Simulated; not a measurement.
Reactions of BH$_{7}$OSi$_{2}$ (`B[SiH2][SiH2]O`).

Computed with an electronic-structure code on PBE0-D4/def2-TZVP structures; ΔE is electronic, products minus reactants. CCSD(T)/CBS is the MP2 limit (def2-TZVPP, def2-QZVPP) plus CCSD(T) − MP2 in def2-TZVPP, frozen cores. This one scheme is used for every species. DFT in def2-TZVPP. For Br, Ge outer-core shells are correlated without core-valence functions, which leaves a few kJ/mol of doubt a bond. Scalar relativity is left out up to krypton. One conformer a species, not always the lowest.

```csv
reaction,CCSD/CBS(def2) (eV),B2PLYP (eV),CCSD(T)/CBS(def2) (eV)
`B[SiH2][SiH2]O` + `N=CO` → `BN=CO` + `O[SiH2][SiH3]`,-1.21,-1.34,-1.22
`B[SiH2][SiH2]O` + `N=[CH][GeH2][SH]` → `B[SiH2]C=N` + `O[SiH2][GeH2][SH]`,-0.14,-0.13,-0.13
`B[SiH2][SiH2]O` + `OB(Br)O[SiH3]` → `BB(O)Br` + `O[SiH2][SiH2]O[SiH3]`,0.30,0.30,0.32
`B[SiH2][SiH2]O` + `C[CH2][Zn][Cl]` → `[BH2][Zn][CH2]C` + `O[SiH2][SiH2]Cl`,0.76,0.74,0.76
`B[SiH2][SiH2]O` + `C#CCOC` → `B[SiH2]COC` + `C#C[SiH2]O`,-0.53,-0.51,-0.52
`B[SiH2][SiH2]O` + `C=C[N]([GeH3])[SiH2]Cl` → `B[N]([GeH3])C=C` + `O[SiH2][SiH2][SiH2]Cl`,-0.96,-1.00,-0.97
`B[SiH2][SiH2]O` + `N[SiH](F)Br` → `O[SiH2][SiH2]Br` + `B[SiH](N)F`,0.19,0.20,0.20
`B[SiH2][SiH2]O` + CH₃OH → `B[SiH2]OC` + silanol,-0.90,-0.92,-0.86
`B[SiH2][SiH2]O` + `[SiH3]C[CH2][GeH3]` → `O[SiH2][SiH2][GeH3]` + `BCC[SiH3]`,-0.56,-0.58,-0.57
`B[SiH2][SiH2]O` + `CB[SiH2]SC` → `BS[SiH2]BC` + `C[SiH2][SiH2]O`,-1.62,-1.66,-1.64
```

Largest T1 diagnostic: 0.015, for `BN=CO`.

Wall times of runs on species here (6 to 14 atoms): PBE0-D4/def2-TZVPP single point (31 runs), 0.85 to 9 s each on 2 to 4 threads, plus one NVIDIA H100 GPU for 3 of the runs; PBE0-D4/def2-TZVP vibrational analysis (20 runs), 22 s to 4.3 min each on 2 to 4 threads, plus one NVIDIA H100 GPU for one of the runs. They ran on various AMD EPYC, Arm Neoverse and Intel Xeon processors (where recorded). Some hosts and some GPUs were shared, so the times are rough. The program was a development build.
